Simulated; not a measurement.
The numbers below are computed, except where a source is named.
Lu, configuration [Xe] 4f14 5d1 6s2.

Code: a radial shooting solver on a logarithmic mesh with Libxc functionals. Model: Dirac Kohn-Sham, OLYP, spin-unpolarised, spherical densities, finite nucleus; open shells fill j = l - 1/2 first; Fermi nuclear charge, rms radius 5.37 fm.

Energy parts (hartree):
part                       energy
total                 -14584.5038
kinetic                16251.3078
electron-nucleus      -36263.8456
Hartree                 5735.6546
exchange-correlation    -307.6206

Orbitals (lengths in bohr, moments of r in powers of bohr; <r^-3> diverges for s and p1/2):
[
 {"orbital": "1s1/2", "occ.": "2", "eigenvalue (hartree)": "-2320.277", "<1/r>": "82.17", "<r^-3>": "-"},
 {"orbital": "2s1/2", "occ.": "2", "eigenvalue (hartree)": "-394.9604", "<1/r>": "19.88", "<r^-3>": "-"},
 {"orbital": "2p1/2", "occ.": "2", "eigenvalue (hartree)": "-377.0632", "<1/r>": "19.86", "<r^-3>": "-"},
 {"orbital": "2p3/2", "occ.": "4", "eigenvalue (hartree)": "-336.0061", "<1/r>": "16.96", "<r^-3>": "14140"},
 {"orbital": "3s1/2", "occ.": "2", "eigenvalue (hartree)": "-89.52812", "<1/r>": "7.292", "<r^-3>": "-"},
 {"orbital": "3p1/2", "occ.": "2", "eigenvalue (hartree)": "-81.59805", "<1/r>": "7.210", "<r^-3>": "-"},
 {"orbital": "3p3/2", "occ.": "4", "eigenvalue (hartree)": "-72.83586", "<1/r>": "6.464", "<r^-3>": "3145"},
 {"orbital": "3d3/2", "occ.": "4", "eigenvalue (hartree)": "-59.36736", "<1/r>": "6.356", "<r^-3>": "540.6"},
 {"orbital": "3d5/2", "occ.": "6", "eigenvalue (hartree)": "-57.45135", "<1/r>": "6.177", "<r^-3>": "466.2"},
 {"orbital": "4s1/2", "occ.": "2", "eigenvalue (hartree)": "-17.81807", "<1/r>": "3.055", "<r^-3>": "-"},
 {"orbital": "4p1/2", "occ.": "2", "eigenvalue (hartree)": "-14.58610", "<1/r>": "2.945", "<r^-3>": "-"},
 {"orbital": "4p3/2", "occ.": "4", "eigenvalue (hartree)": "-12.58983", "<1/r>": "2.685", "<r^-3>": "716.3"},
 {"orbital": "4d3/2", "occ.": "4", "eigenvalue (hartree)": "-7.27279", "<1/r>": "2.465", "<r^-3>": "106.4"},
 {"orbital": "4d5/2", "occ.": "6", "eigenvalue (hartree)": "-6.90775", "<1/r>": "2.401", "<r^-3>": "89.91"},
 {"orbital": "4f5/2", "occ.": "6", "eigenvalue (hartree)": "-0.39366", "<1/r>": "1.850", "<r^-3>": "14.40"},
 {"orbital": "4f7/2", "occ.": "8", "eigenvalue (hartree)": "-0.33723", "<1/r>": "1.818", "<r^-3>": "13.68"},
 {"orbital": "5s1/2", "occ.": "2", "eigenvalue (hartree)": "-2.24092", "<1/r>": "1.144", "<r^-3>": "-"},
 {"orbital": "5p1/2", "occ.": "2", "eigenvalue (hartree)": "-1.34586", "<1/r>": "1.008", "<r^-3>": "-"},
 {"orbital": "5p3/2", "occ.": "4", "eigenvalue (hartree)": "-1.09096", "<1/r>": "0.9166", "<r^-3>": "89.25"},
 {"orbital": "5d3/2", "occ.": "1", "eigenvalue (hartree)": "-0.06092", "<1/r>": "0.4863", "<r^-3>": "3.706"},
 {"orbital": "5d5/2", "occ.": "0", "eigenvalue (hartree)": "-0.04911", "<1/r>": "0.4551", "<r^-3>": "2.831"},
 {"orbital": "6s1/2", "occ.": "2", "eigenvalue (hartree)": "-0.15803", "<1/r>": "0.3411", "<r^-3>": "-"}
]

The highest occupied level is 5d3/2 at -1.658 eV. The density falls to 0.001 e/bohr^3 at r = 5.05 bohr.

The calculation behind this took 0.15 s of wall time on one thread (processor not recorded).
